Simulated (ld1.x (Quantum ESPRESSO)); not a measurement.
# niobium: ultrasoft pseudisation with PBEsol, scalar-relativistic reference atom.

Input for ld1.x (Quantum ESPRESSO) 7.5:

```
&input
   title='Nb', zed=41., rel=1, dft='PBESOL', iswitch=3,
   config='[Kr] 4d4 4f-2 5s1 5p0',
   nld=4, rlderiv=4.30, eminld=-2.0, emaxld=5.0, deld=0.02
 /
 &inputp
   pseudotype=3, tm=.true., lloc=-1, rcloc=2.90,
   nlcc=.false.,
   which_augfun='PSQ', rmatch_augfun=1.70,
   file_pseudopw='Nb.UPF', file_wfcaegen='ae.wfc', file_wfcncgen='nc.wfc', file_beta='beta', file_chi='chi', file_wfcusgen='us.wfc'
 /
8
5S  1  0   1.00   0.00  2.70  3.30  0.0
5S  1  0   0.00   0.35  2.70  3.30  0.0
5P  2  1   0.00   0.00  3.60  3.95  0.0
5P  2  1   0.00   0.95  3.60  3.95  0.0
4D  3  2   4.00   0.00  1.65  2.00  0.0
4D  3  2   0.00   1.40  1.65  2.00  0.0
4F  4  3  -2.00   0.30  2.90  3.25  0.0
4F  4  3  -2.00   1.45  2.90  3.25  0.0
 &test
   configts(1)='4d4 5s1 5p0'
 /
```

Command:

```bash
ld1.x < Nb.in > Nb.out
```

Resulting log (shortened: banner, matrices, multipoles, cross overlaps and the repeated all-electron block are left out):

```
Program LD1 v.7.5
     --------------------------- All-electron run ----------------------------

     Nb
     scalar relativistic calculation

     atomic number is 41.00
     dft =PBESOL   lsd =0 sic =0 latt =0  beta=0.20 tr2=1.0E-14
     Exchange-correlation= PBESOL
                           (   1   4  10   8   0   0   0)
     mesh =1227 r(mesh) = 100.62774 a.u. xmin = -7.00 dx = 0.01250
     1 Ry =  13.60569312 eV, c = 137.03599908

     n l     nl                  e(Ry)          e(Ha)          e(eV)
     1 0     1S 1( 2.00)     -1381.5176      -690.7588    -18796.5052
     2 0     2S 1( 2.00)      -193.2514       -96.6257     -2629.3197
     2 1     2P 1( 6.00)      -172.5933       -86.2966     -2348.2512
     3 0     3S 1( 2.00)       -32.2234       -16.1117      -438.4211
     3 1     3P 1( 6.00)       -25.4721       -12.7361      -346.5662
     4 0     4S 1( 2.00)        -4.2887        -2.1444       -58.3508
     4 1     4P 1( 6.00)        -2.5351        -1.2676       -34.4920
     3 2     3D 1(10.00)       -14.4272        -7.2136      -196.2919
     4 2     4D 1( 4.00)        -0.2246        -0.1123        -3.0555
     5 0     5S 1( 1.00)        -0.2950        -0.1475        -4.0131
     5 1     5P 1( 0.00)        -0.0798        -0.0399        -1.0851

     final scf error:  8.3E-15 reached in  32 iterations

     Etot =   -7634.997112 Ry,   -3817.498556 Ha, -103879.427706 eV

     Ekin =    7860.604596 Ry,    3930.302298 Ha,  106948.973888 eV
     Encl =  -18398.963081 Ry,   -9199.481541 Ha, -250330.645463 eV
     Eh   =    3136.410774 Ry,    1568.205387 Ha,   42673.042504 eV
     Exc  =    -233.049401 Ry,    -116.524701 Ha,   -3170.798635 eV

     normalization and overlap integrals

     s(1S/1S) =  1.000000  <r> =   0.0361  <r2> =    0.0018  r(max) =   0.0235
     s(2S/2S) =  1.000000  <r> =   0.1581  <r2> =    0.0295  r(max) =   0.1335
     s(2P/2P) =  1.000000  <r> =   0.1378  <r2> =    0.0232  r(max) =   0.1066
     s(3S/3S) =  1.000000  <r> =   0.4436  <r2> =    0.2255  r(max) =   0.3961
     s(3P/3P) =  1.000000  <r> =   0.4461  <r2> =    0.2318  r(max) =   0.3912
     s(4S/4S) =  1.000000  <r> =   1.1589  <r2> =    1.5243  r(max) =   1.0371
     s(4P/4P) =  1.000000  <r> =   1.3033  <r2> =    1.9530  r(max) =   1.1179
     s(3D/3D) =  1.000000  <r> =   0.4331  <r2> =    0.2263  r(max) =   0.3325
     s(4D/4D) =  1.000000  <r> =   2.2144  <r2> =    6.2572  r(max) =   1.5090
     s(5S/5S) =  1.000000  <r> =   3.7020  <r2> =   15.7516  r(max) =   3.0769
     s(5P/5P) =  1.000000  <r> =   5.3977  <r2> =   34.4369  r(max) =   4.2056

     ------------------------ End of All-electron run ------------------------

     --------------------- Generating US pseudopotential ---------------------

      Generating local potential from pseudized AE potential:
      Matching radius rcloc =   2.9000

      Local pseudo, rcloc= 2.890 Estimated cut-off energy=     2.93 Ry
      Wfc-us  5S rcutus= 3.275  Estimated cut-off energy=     4.23 Ry
      Wfc-us  5S rcutus= 3.275  Estimated cut-off energy=     5.54 Ry
      Wfc-us  5P rcutus= 3.902  Estimated cut-off energy=     4.85 Ry
      Wfc-us  5P rcutus= 3.902  Estimated cut-off energy=     7.81 Ry
      Wfc-us  4D rcutus= 1.987  Estimated cut-off energy=    28.76 Ry
      Wfc-us  4D rcutus= 1.987  Estimated cut-off energy=    38.80 Ry
      Wfc-us  4F rcutus= 3.275  Estimated cut-off energy=    13.20 Ry
      Wfc-us  4F rcutus= 3.275  Estimated cut-off energy=    14.86 Ry

     Q pseudized with Bessel functions
     Expected ecutrho=     178.1381 due to l1=  3   l2=  3

     ------------------- End of pseudopotential generation -------------------

     Computing logarithmic derivative in   4.28533
     Computing logarithmic derivative in   4.28533
     Computing the partial wave expansion
     R is outside the sphere for l=    0 j= 0.00
     R is outside the sphere for l=    0 j= 0.00
     R is outside the sphere for l=    1 j= 0.00
     R is outside the sphere for l=    1 j= 0.00
     R is outside the sphere for l=    2 j= 0.00
     R is outside the sphere for l=    2 j= 0.00
     R is outside the sphere for l=    3 j= 0.00
     R is outside the sphere for l=    3 j= 0.00

     ---------------------- Testing the pseudopotential ----------------------

     Nb
     scalar relativistic calculation

     atomic number is 41.00   valence charge is  5.00
     dft =PBESOL   lsd =0 sic =0 latt =0  beta=0.20 tr2=1.0E-14
     mesh =1227 r(mesh) = 100.62774 xmin = -7.00 dx = 0.01250

     n l     nl             e AE (Ry)        e PS (Ry)    De AE-PS (Ry)
     3 2     4D   1( 4.00)       -0.22458       -0.22458        0.00000
     1 0     5S   1( 1.00)       -0.29496       -0.29496        0.00000
     2 1     5P   1( 0.00)       -0.07976       -0.07976        0.00000

     eps = 3.7E-15  iter =  5

     Etot =   -7634.997112 Ry,   -3817.498556 Ha, -103879.427706 eV
     Etotps =    -9.669664 Ry,      -4.834832 Ha,    -131.562481 eV

     Ekin =      10.434757 Ry,       5.217379 Ha,     141.972104 eV
     Encl =     -23.333378 Ry,     -11.666689 Ha,    -317.466784 eV
     Ehrt =       9.251275 Ry,       4.625638 Ha,     125.870015 eV
     Ecxc =      -2.567721 Ry,      -1.283860 Ha,     -34.935618 eV
     Epseu=      -3.454598 Ry,      -1.727299 Ha,     -47.002197 eV

     ---------------------- End of pseudopotential test ----------------------
```

Generation and configuration tests took about 2.1 s on one core of a shared server CPU.

Transferability test of the new file with ld1.x, input:

```
&input
   title='Nb', zed=41., rel=1, dft='PBESOL', iswitch=2,
   config='[Kr] 4d4 4f-2 5s1 5p0'
 /
 &test
   file_pseudo='Nb.UPF', nconf=8,
   configts(1)='4d4 5s1 5p0',
   configts(2)='4d4 5s0 5p0',
   configts(3)='4d3 5s0 5p0',
   configts(4)='4d2 5s0 5p0',
   configts(5)='4d4 5s0.5 5p0',
   configts(6)='4d4 5s0 5p1',
   configts(7)='4d3 5s1 5p1',
   configts(8)='4d5 5s0 5p0'
 /
```

```bash
ld1.x < Nb.test.in > Nb.test.out
```

Pseudopotential blocks of its output, shortened (energy terms left out):

```
     ---------------------- Testing the pseudopotential ----------------------

     n l     nl             e AE (Ry)        e PS (Ry)    De AE-PS (Ry)
     3 2     4D   1( 4.00)       -0.22458       -0.22458        0.00000
     1 0     5S   1( 1.00)       -0.29496       -0.29496        0.00000
     2 1     5P   1( 0.00)       -0.07976       -0.07976        0.00000

     eps = 3.7E-15  iter =  5

     Etot =   -7634.997112 Ry,   -3817.498556 Ha, -103879.427706 eV
     Etotps =    -9.669664 Ry,      -4.834832 Ha,    -131.562481 eV

     ---------------------- End of pseudopotential test ----------------------

          ---------------------- Testing the pseudopotential ----------------------

     n l     nl             e AE (Ry)        e PS (Ry)    De AE-PS (Ry)
     3 2     4D   1( 4.00)       -0.68389       -0.68317       -0.00072
     1 0     5S   1( 0.00)       -0.69013       -0.68571       -0.00442
     2 1     5P   1( 0.00)       -0.41601       -0.38644       -0.02957  !

     eps = 1.1E-15  iter =  7

     Etot =   -7634.508194 Ry,   -3817.254097 Ha, -103872.775634 eV
     Etotps =    -9.182004 Ry,      -4.591002 Ha,    -124.927525 eV
     dEtot_ae =       0.488918 Ry
     dEtot_ps =       0.487660 Ry,   Delta E=       0.001258 Ry

     ---------------------- End of pseudopotential test ----------------------

          ---------------------- Testing the pseudopotential ----------------------

     n l     nl             e AE (Ry)        e PS (Ry)    De AE-PS (Ry)
     3 2     4D   1( 3.00)       -1.40228       -1.40665        0.00437
     1 0     5S   1( 0.00)       -1.23580       -1.22681       -0.00900  !
     2 1     5P   1( 0.00)       -0.88659       -0.87651       -0.01007  !

     eps = 2.3E-16  iter =  7

     Etot =   -7633.477140 Ry,   -3816.738570 Ha, -103858.747435 eV
     Etotps =    -8.149793 Ry,      -4.074897 Ha,    -110.883583 eV
     dEtot_ae =       1.519972 Ry
     dEtot_ps =       1.519871 Ry,   Delta E=       0.000101 Ry

     ---------------------- End of pseudopotential test ----------------------

          ---------------------- Testing the pseudopotential ----------------------

     n l     nl             e AE (Ry)        e PS (Ry)    De AE-PS (Ry)
     3 2     4D   1( 2.00)       -2.24627       -2.25934        0.01307  !
     1 0     5S   1( 0.00)       -1.86517       -1.85467       -0.01050  !
     2 1     5P   1( 0.00)       -1.44550       -1.48226        0.03675  !

     eps = 6.4E-15  iter = 13

     Etot =   -7631.661960 Ry,   -3815.830980 Ha, -103834.050648 eV
     Etotps =    -6.325517 Ry,      -3.162759 Ha,     -86.063044 eV
     dEtot_ae =       3.335152 Ry
     dEtot_ps =       3.344147 Ry,   Delta E=      -0.008995 Ry

     ---------------------- End of pseudopotential test ----------------------

          ---------------------- Testing the pseudopotential ----------------------

     n l     nl             e AE (Ry)        e PS (Ry)    De AE-PS (Ry)
     3 2     4D   1( 4.00)       -0.44451       -0.44472        0.00021
     1 0     5S   1( 0.50)       -0.48729       -0.48633       -0.00096
     2 1     5P   1( 0.00)       -0.24146       -0.22802       -0.01344  !

     eps = 1.7E-15  iter = 13

     Etot =   -7634.802119 Ry,   -3817.401059 Ha, -103876.774681 eV
     Etotps =    -9.474813 Ry,      -4.737406 Ha,    -128.911395 eV
     dEtot_ae =       0.194994 Ry
     dEtot_ps =       0.194851 Ry,   Delta E=       0.000143 Ry

     ---------------------- End of pseudopotential test ----------------------
```

The test run then stopped with an error in chargeps: “negative rho”.
